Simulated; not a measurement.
Eu III, configuration [Xe] 4f7. All-electron calculation, scalar-relativistic Kohn-Sham, HCTH/407, spin-unpolarised, spherical densities, finite nucleus; Fermi nuclear charge, rms radius 5.1115 fm. Program: a radial shooting solver on a logarithmic mesh with Libxc functionals.

Local quantities along the radius. ELF = 1/(1 + alpha^2) is the electron localisation function; alpha = (tau - tau_W)/tau_unif compares the Pauli kinetic energy density with that of the uniform gas; r v_xc is r times the local exchange-correlation potential (hartree bohr); s = |grad rho|/(2 (3 pi^2)^(1/3) rho^(4/3)) is the reduced gradient; -r V(r) is the screened charge that the Kohn-Sham potential presents (atomic units). tau is taken from the large components.

r (bohr)    ELF    alpha    r v_xc       s  -r V(r)
0.002115  0.999  0.02746   -0.1282  0.6169    62.25
0.002798  0.999  0.03085   -0.1644  0.5765    62.00
0.003703  0.999  0.03639   -0.2082  0.5535    61.68
0.004899  0.998  0.04562   -0.2596  0.5467    61.26
0.00643   0.996  0.06111   -0.3163  0.5554    60.73
0.008508  0.992  0.09064   -0.3791  0.5811    60.02
0.01126   0.978   0.1508   -0.4415  0.6246    59.12
0.0149    0.925   0.2848   -0.4949  0.6815    57.98
0.01971   0.741   0.5917   -0.5263  0.7234    56.53
0.02608   0.433    1.144   -0.5388  0.6645    54.74
0.0345    0.330    1.426   -0.6074  0.4457    52.60
0.04529   0.501   0.9970   -0.7280  0.2878    50.13
0.05992   0.717   0.6276   -0.8564  0.3222    47.10
0.07928   0.705   0.6473   -0.9474  0.4460    43.59
0.1049    0.431    1.149   -0.9556  0.4798    39.60
0.1388    0.376    1.288    -1.044  0.2650    35.26
0.1837    0.671   0.7008    -1.212  0.2560    30.66
0.243     0.715   0.6316    -1.284  0.4812    25.99
0.3189    0.302    1.519    -1.106  0.5957    21.43
0.422     0.375    1.291    -1.209  0.1765    17.01
0.5584    0.724   0.6176    -1.430  0.3034    12.89
0.7388    0.581   0.8496    -1.360  0.5635    9.360
0.9775    0.306    1.506    -1.155  0.6039    6.678
1.293     0.481    1.038    -1.161  0.5070    4.900
1.711     0.646   0.7407    -1.106  0.7771    3.738
2.246     0.444    1.118   -0.7862   1.436    2.946
2.972     0.085    3.285   -0.6167   2.894    2.641
3.933     0.003    17.78   -0.4644   7.145    2.466
5.203     0.000    161.8  -0.07146   20.77    2.072

On this mesh the ELF has minima near r = 0.035, 0.12, 0.37, 0.98 bohr, which separate the shells, and maxima near 0.069 (0.74), 0.21 (0.74), 0.56 (0.72), 1.7 (0.65).

Cost: the calculation behind this took 0.2 s of wall time on one thread of Arm Neoverse N1. The host was shared with other jobs, which can slow a run.
